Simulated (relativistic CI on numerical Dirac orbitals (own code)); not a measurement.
# Energy levels of Cn62+

These numbers are calculated, not measured: Dirac-Coulomb-Breit CI, KLI orbitals optimised for each configuration, model QED, unscaled Slater integrals (own radial code, finite nucleus).

Configuration list (outside the closed core [Ar] 3d10): 4s2.4p6.4d10.4f4, 4s2.4p6.4d10.4f3.5s, 4s2.4p5.4d10.4f5, 4s2.4p6.4d10.4f2.5s2, 4s.4p6.4d10.4f5, 4s2.4p6.4d10.4f2.5s.5p, 4s2.4p6.4d10.4f3.5d, 4s2.4p6.4d9.4f3.5s2, 4s2.4p6.4d10.4f2.5p2, 4s2.4p6.4d10.4f3.6s. Levels of other configurations are missing.

The lowest level is 4s2.4p6.4d10.4f4 3H_4, with 41 % of that term; Hund's rules for 4s2.4p6.4d10.4f4 give 5I with J = 4, of which the calculation keeps J, while another term leads.

```csv
No.,Configuration,Term,J,E (cm⁻¹),%,Next component (%),Landé g,jj configuration (%)
1,4s2.4p6.4d10.4f4,3H,4,0,41,33 5I,0.795,4f5/2^4 (98)
2,4s2.4p6.4d10.4f4,3F,2,62579,39,17 3D,0.848,4f5/2^4 (99)
3,4s2.4p6.4d10.4f4,3P,0,202974,60,25 5D,,4f5/2^4 (98)
4,4s2.4p6.4d10.4f4,5I,5,311670,63,29 3H,0.947,4f5/2^3 4f7/2 (98)
5,4s2.4p6.4d10.4f4,5I,4,345871,37,20 3F,0.938,4f5/2^3 4f7/2 (97)
6,4s2.4p6.4d10.4f4,5F,1,363182,56,36 3D,0.282,4f5/2^3 4f7/2 (99)
7,4s2.4p6.4d10.4f4,3K,6,368227,44,22 5I,0.957,4f5/2^3 4f7/2 (96)
8,4s2.4p6.4d10.4f4,3L,7,374276,39,33 3K,0.972,4f5/2^3 4f7/2 (98)
9,4s2.4p6.4d10.4f4,3M,8,378428,36,27 1L,0.983,4f5/2^3 4f7/2 (99)
10,4s2.4p6.4d10.4f4,3G,3,379576,47,19 5F,0.930,4f5/2^3 4f7/2 (99)
11,4s2.4p6.4d10.4f4,5G,2,384517,38,17 3D,0.784,4f5/2^3 4f7/2 (99)
12,4s2.4p6.4d10.4f4,5G,3,393883,35,35 3F,1.073,4f5/2^3 4f7/2 (99)
13,4s2.4p6.4d10.4f4,3P,2,409428,30,21 1D,1.263,4f5/2^3 4f7/2 (98)
14,4s2.4p6.4d10.4f4,3I,5,431932,25,24 1H,1.032,4f5/2^3 4f7/2 (98)
15,4s2.4p6.4d10.4f4,3F,4,470575,30,26 1G,1.093,4f5/2^3 4f7/2 (98)
16,4s2.4p6.4d10.4f4,5D,1,502562,56,44 3P,1.490,4f5/2^3 4f7/2 (99)
17,4s2.4p6.4d10.4f4,3H,6,532349,29,25 1I,1.029,4f5/2^3 4f7/2 (97)
18,4s2.4p6.4d10.4f4,3G,4,534058,24,21 3H,1.054,4f5/2^3 4f7/2 (93)
19,4s2.4p6.4d10.4f4,3H,5,570635,27,24 3G,1.069,4f5/2^3 4f7/2 (91)
20,4s2.4p6.4d10.4f4,3F,3,571143,28,18 3D,1.111,4f5/2^3 4f7/2 (94)
21,4s2.4p6.4d10.4f4,5D,2,573506,28,19 3P,1.212,4f5/2^3 4f7/2 (92)
22,4s2.4p6.4d10.4f4,5I,6,655600,64,21 3K,1.021,4f5/2^2 4f7/2^2 (98)
23,4s2.4p6.4d10.4f4,5I,7,688262,45,32 3L,1.040,4f5/2^2 4f7/2^2 (97)
24,4s2.4p6.4d10.4f4,3M,8,700611,39,34 3K,1.049,4f5/2^2 4f7/2^2 (98)
25,4s2.4p6.4d10.4f4,3H,4,710874,25,22 5F,0.991,4f5/2^2 4f7/2^2 (98)
26,4s2.4p6.4d10.4f4,5I,5,711570,22,20 3G,1.077,4f5/2^2 4f7/2^2 (97)
27,4s2.4p6.4d10.4f4,5F,2,721404,61,32 1D,0.979,4f5/2^2 4f7/2^2 (99)
28,4s2.4p6.4d10.4f4,3G,3,726099,43,27 5F,0.961,4f5/2^2 4f7/2^2 (99)
29,4s2.4p6.4d10.4f4,3P,1,738149,62,27 5F,1.000,4f5/2^2 4f7/2^2 (99)
30,4s2.4p6.4d10.4f4,3M,9,738524,74,26 3L,1.026,4f5/2^2 4f7/2^2 (100)
```

Energies count from the lowest computed level. Filled j subshells are mostly left out of the jj labels.

The mean weight of the leading LS term, summed over parents, in these 30 levels is 41 %, and that of the leading jj configuration (from the same eigenvectors) 97 %, so jj coupling describes them better and the LS labels are nominal.

At this charge energies of transitions that change n are usually good to better than 1 %, and those within a shell (Δn = 0) to a few per cent.

LS names give the leading component of a level, which can be under half, so a name can repeat, a term be missing and a line seem to break the LS rules.

Cost: the run behind this took 2.5 s of wall time on one thread (processor not recorded).
